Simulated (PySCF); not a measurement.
PySCF input (TPSSh/def2-TZVPD):

```python
from pyscf import gto, scf, dft

mol = gto.M(
    atom='''
    Ge   -0.17166498    0.01610315    0.25299956
    O    -1.13774703   -1.22265243   -0.40045561
    F     0.02314146    1.44216773   -0.86529782
    F     1.59855361   -0.41262120    0.32170436
    ''',
    basis='def2-tzvpd',
    charge=-1,
    spin=1,
    verbose=4,
)

mf = dft.UKS(mol, xc='tpssh').density_fit(auxbasis='def2-universal-jkfit')
mf.grids.level = 3
mf.conv_tol = 1e-9
mf.max_cycle = 100
mf.max_memory = 1500
mf.kernel()
if not mf.converged:
    mf = mf.newton()
    mf.kernel(mf.make_rdm1())
for _ in range(2):
    mo, _, stable, _ = mf.stability(return_status=True)
    if stable:
        break
    mf.kernel(mf.make_rdm1(mo, mf.mo_occ))
mf.analyze()
```

Output:

```
PySCF version 2.14.0

[INPUT] verbose = 4
[INPUT] num. atoms = 4
[INPUT] num. electrons = 59
[INPUT] charge = -1
[INPUT] spin (= nelec alpha-beta = 2S) = 1
[INPUT] symmetry False subgroup None
[INPUT] Mole.unit = angstrom
[INPUT] Symbol           X                Y                Z      unit          X                Y                Z       unit  Magmom
[INPUT]  1 Ge    -0.171664980000   0.016103150000   0.252999560000 AA   -0.324399797379   0.030430543243   0.478099878035 Bohr   0.0
[INPUT]  2 O     -1.137747030000  -1.222652430000  -0.400455610000 AA   -2.150030285737  -2.310478238234  -0.756751427946 Bohr   0.0
[INPUT]  3 F      0.023141460000   1.442167730000  -0.865297820000 AA    0.043731021523   2.725302035386  -1.635175895983 Bohr   0.0
[INPUT]  4 F      1.598553610000  -0.412621200000   0.321704360000 AA    3.020828518335  -0.779741061189   0.607933133478 Bohr   0.0

nuclear repulsion = 288.567563034953
number of shells = 60
number of NR pGTOs = 271
number of NR cGTOs = 174
basis = def2-tzvpd
ecp = {}

******** <class 'pyscf.df.df_jk.DFUKS'> ********
method = DFUKS
initial guess = minao
damping factor = 0
level_shift factor = 0
DIIS = <class 'pyscf.scf.diis.CDIIS'>
diis_start_cycle = 1
diis_space = 8
diis_damp = 0
SCF conv_tol = 1e-09
SCF conv_tol_grad = None
SCF max_cycles = 100
direct_scf = False
number electrons alpha = 30  beta = 29
XC library pyscf.dft.libxc version 7.1.2
    S. Lehtola, C. Steigemann, M. J. T. Oliveira, and M. A. L. Marques,  SoftwareX 7, 1–5 (2018)
XC functionals = tpssh
    V. N. Staroverov, G. E. Scuseria, J. Tao, and J. P. Perdew,  J. Chem. Phys. 119, 12129 (2003)
radial grids:
    Treutler-Ahlrichs [JCP 102, 346 (1995); DOI:10.1063/1.469408] (M4) radial grids

becke partition: Becke, JCP 88, 2547 (1988); DOI:10.1063/1.454033
pruning grids: <function nwchem_prune>
grids dens level: 3
symmetrized grids: False
atomic radii adjust function: <function treutler_atomic_radii_adjust>
small_rho_cutoff = 0
Set gradient conv threshold to 3.16228e-05
tot grids = 63248
******** <class 'pyscf.df.df.DF'> ********
auxbasis = def2-universal-jkfit
init E= -2351.45541687119
  alpha nocc = 30  HOMO = -0.222468389579376  LUMO = -0.0170940563357888
  beta  nocc = 29  HOMO = -0.405600211432166  LUMO = -0.22246838957934

WARN: HOMO -0.222468389579376 >= LUMO -0.22246838957934

cycle= 1 E= -2351.6895137654  delta_E= -0.234  |g|= 1.14  |ddm|= 1.31
[...]
  beta  nocc = 29  HOMO = -0.0639420652541473  LUMO = 0.0483626628618481
  HOMO = -0.0330871130961  LUMO = 0.0483626628618  gap/eV = 2.21636
Extra cycle  E= -2352.12029974178  delta_E= 2.42e-10  |g|= 3.01e-05  |ddm|= 2.76e-05
converged SCF energy = -2352.12029974178  <S^2> = 0.75628992  2S+1 = 2.0062801
uhf_internal: lowest eigs of H = [0.12621721 0.14398207 0.27957188]
<class 'pyscf.df.df_jk.DFUKS'> wavefunction is stable in the internal stability analysis
**** SCF Summaries ****
Total Energy =                       -2352.120299741784947
Nuclear Repulsion Energy =             288.567563034953139
One-electron Energy =                -3866.081356776136090
Two-electron Energy =                 1225.393493999398061
Two-electron Coulomb Energy =         1334.171268969051198
DFT Exchange-Correlation Energy =     -108.777774969653208
HOMO-LUMO gap [eV] =                     2.216361294835289
**** MO energy ****
                             alpha | beta                alpha | beta
MO #1   energy= -398.294645200181  | -398.293841278771  occ= 1 | 1
MO #2   energy= -49.4028641246974  | -49.4024006089718  occ= 1 | 1
MO #3   energy= -43.8958330320594  | -43.8954343224659  occ= 1 | 1
MO #4   energy= -43.8957350241196  | -43.8951937000215  occ= 1 | 1
MO #5   energy= -43.8939386728876  | -43.893035966436   occ= 1 | 1
MO #6   energy= -24.3747840068421  | -24.3721813038729  occ= 1 | 1
MO #7   energy= -24.3747787495617  | -24.3721757084798  occ= 1 | 1
MO #8   energy= -18.8302568020469  | -18.8202937201033  occ= 1 | 1
MO #9   energy= -5.97660726413226  | -5.97511424123578  occ= 1 | 1
MO #10  energy= -4.14410087703768  | -4.14334020311596  occ= 1 | 1
MO #11  energy= -4.14387628798675  | -4.1416277938437   occ= 1 | 1
MO #12  energy= -4.13934024940167  | -4.13790716683062  occ= 1 | 1
MO #13  energy= -0.994422023135511 | -0.992708471323671 occ= 1 | 1
MO #14  energy= -0.986863797356059 | -0.983722871712457 occ= 1 | 1
MO #15  energy= -0.980163637920006 | -0.976253948303932 occ= 1 | 1
MO #16  energy= -0.97647745270956  | -0.974875334625693 occ= 1 | 1
MO #17  energy= -0.976195883110068 | -0.973697477608809 occ= 1 | 1
MO #18  energy= -0.920630894831908 | -0.9149667565251   occ= 1 | 1
MO #19  energy= -0.8982417931901   | -0.893454569627612 occ= 1 | 1
MO #20  energy= -0.679710113090195 | -0.655671099669341 occ= 1 | 1
MO #21  energy= -0.314922426178875 | -0.300107515647952 occ= 1 | 1
MO #22  energy= -0.230443891810727 | -0.221296479451286 occ= 1 | 1
MO #23  energy= -0.20117850796435  | -0.195183049735108 occ= 1 | 1
MO #24  energy= -0.197700275605844 | -0.191640699441691 occ= 1 | 1
MO #25  energy= -0.177415265160051 | -0.173103165245353 occ= 1 | 1
MO #26  energy= -0.166589400893966 | -0.164500291775734 occ= 1 | 1
MO #27  energy= -0.160538493833746 | -0.132871908556068 occ= 1 | 1
MO #28  energy= -0.0844134722741133 | -0.0656814387254887 occ= 1 | 1
MO #29  energy= -0.0707387250719306 | -0.0639420652541473 occ= 1 | 1
MO #30  energy= -0.0330871130961385 | 0.0483626628618481 occ= 1 | 0
MO #31  energy= 0.158905508042269  | 0.166905495847076  occ= 0 | 0
MO #32  energy= 0.170015203166243  | 0.178039477907476  occ= 0 | 0
MO #33  energy= 0.179475712740634  | 0.18446396493764   occ= 0 | 0
MO #34  energy= 0.185654205679783  | 0.195508388681386  occ= 0 | 0
MO #35  energy= 0.213596490416023  | 0.220324807590519  occ= 0 | 0
MO #36  energy= 0.215660164732405  | 0.225158997584275  occ= 0 | 0
MO #37  energy= 0.240745817223099  | 0.245973965436646  occ= 0 | 0
MO #38  energy= 0.245319035117228  | 0.251311134292117  occ= 0 | 0
MO #39  energy= 0.255746795549236  | 0.259054327593013  occ= 0 | 0
MO #40  energy= 0.269054220290143  | 0.276698738994375  occ= 0 | 0
MO #41  energy= 0.280317449275136  | 0.28686170636897   occ= 0 | 0
MO #42  energy= 0.286784719208244  | 0.293976450837795  occ= 0 | 0
MO #43  energy= 0.300151498744952  | 0.304367516948649  occ= 0 | 0
MO #44  energy= 0.305473423733854  | 0.308102043741223  occ= 0 | 0
MO #45  energy= 0.315400163430702  | 0.320626136522533  occ= 0 | 0
MO #46  energy= 0.322863436911223  | 0.327159676270371  occ= 0 | 0
MO #47  energy= 0.331024434574561  | 0.336626561000775  occ= 0 | 0
MO #48  energy= 0.341385770511005  | 0.355089246687934  occ= 0 | 0
MO #49  energy= 0.407212409783776  | 0.417544447622679  occ= 0 | 0
MO #50  energy= 0.439045287517537  | 0.443908942881981  occ= 0 | 0
MO #51  energy= 0.468550910509557  | 0.472469716108112  occ= 0 | 0
MO #52  energy= 0.520868878223742  | 0.532592043561593  occ= 0 | 0
MO #53  energy= 0.548930479703012  | 0.558253902155502  occ= 0 | 0
MO #54  energy= 0.552553841565848  | 0.562243382369448  occ= 0 | 0
MO #55  energy= 0.574950392360747  | 0.579667945016458  occ= 0 | 0
MO #56  energy= 0.576177340345888  | 0.582457252284134  occ= 0 | 0
MO #57  energy= 0.580727905213177  | 0.589258660075123  occ= 0 | 0
MO #58  energy= 0.618905689997584  | 0.627560832973802  occ= 0 | 0
MO #59  energy= 0.621083558671665  | 0.628918067635547  occ= 0 | 0
MO #60  energy= 0.628491344544707  | 0.634251943906939  occ= 0 | 0
MO #61  energy= 0.658593388105604  | 0.662964782412981  occ= 0 | 0
MO #62  energy= 0.674252078382402  | 0.678133130763353  occ= 0 | 0
MO #63  energy= 0.688564701208866  | 0.693130856950074  occ= 0 | 0
MO #64  energy= 0.701816396870617  | 0.70939319538206   occ= 0 | 0
MO #65  energy= 0.712196436735685  | 0.719939918284952  occ= 0 | 0
MO #66  energy= 0.734609996435941  | 0.739581173155345  occ= 0 | 0
MO #67  energy= 0.743203908441473  | 0.745030108876056  occ= 0 | 0
MO #68  energy= 0.779367927959326  | 0.790342896187753  occ= 0 | 0
MO #69  energy= 0.796607146519182  | 0.797722928842166  occ= 0 | 0
MO #70  energy= 0.805929447358629  | 0.807782818990178  occ= 0 | 0
MO #71  energy= 0.806106407030686  | 0.814773013101077  occ= 0 | 0
MO #72  energy= 0.816423860404194  | 0.818566955617742  occ= 0 | 0
MO #73  energy= 0.877910025992147  | 0.886287040158329  occ= 0 | 0
MO #74  energy= 0.907926133314359  | 0.913287028232769  occ= 0 | 0
MO #75  energy= 0.93314272993379   | 0.937620049195244  occ= 0 | 0
MO #76  energy= 0.975322837726975  | 0.984940672933375  occ= 0 | 0
MO #77  energy= 1.00915762876285   | 1.01220958282857   occ= 0 | 0
MO #78  energy= 1.04072780323992   | 1.04895950558193   occ= 0 | 0
MO #79  energy= 1.0832338652783    | 1.08994232675898   occ= 0 | 0
MO #80  energy= 1.12278703763393   | 1.126530997227     occ= 0 | 0
MO #81  energy= 1.18276015486799   | 1.19111855335485   occ= 0 | 0
MO #82  energy= 1.18907197938746   | 1.19312868055297   occ= 0 | 0
MO #83  energy= 1.2019339825593    | 1.21149629016094   occ= 0 | 0
MO #84  energy= 1.22163596855698   | 1.22976187906654   occ= 0 | 0
MO #85  energy= 1.22760810587736   | 1.23773791262337   occ= 0 | 0
MO #86  energy= 1.24325653790083   | 1.24801807036917   occ= 0 | 0
MO #87  energy= 1.25921861681675   | 1.26219641889877   occ= 0 | 0
MO #88  energy= 1.2747497320789    | 1.28019851886759   occ= 0 | 0
MO #89  energy= 1.32232741423552   | 1.32704015893449   occ= 0 | 0
MO #90  energy= 1.3723119029478    | 1.38181175424686   occ= 0 | 0
MO #91  energy= 1.37840239035592   | 1.39631567369989   occ= 0 | 0
MO #92  energy= 1.41230623912711   | 1.41995950651629   occ= 0 | 0
MO #93  energy= 1.43940182446279   | 1.4441504675987    occ= 0 | 0
MO #94  energy= 1.49922591581086   | 1.51905896155084   occ= 0 | 0
MO #95  energy= 1.51535907159144   | 1.52523106162554   occ= 0 | 0
MO #96  energy= 1.52686582947428   | 1.53813594212518   occ= 0 | 0
MO #97  energy= 1.59931346694599   | 1.6063680224663    occ= 0 | 0
MO #98  energy= 1.60213683535792   | 1.60827622230963   occ= 0 | 0
MO #99  energy= 1.76472042533171   | 1.77898266212171   occ= 0 | 0
MO #100 energy= 1.98861978582118   | 1.99942172122072   occ= 0 | 0
MO #101 energy= 2.02591485288397   | 2.03802204860593   occ= 0 | 0
MO #102 energy= 2.22088955745687   | 2.23797039402661   occ= 0 | 0
MO #103 energy= 2.23760938699289   | 2.24585596456996   occ= 0 | 0
MO #104 energy= 2.35529625113678   | 2.37153275772483   occ= 0 | 0
[...]
```
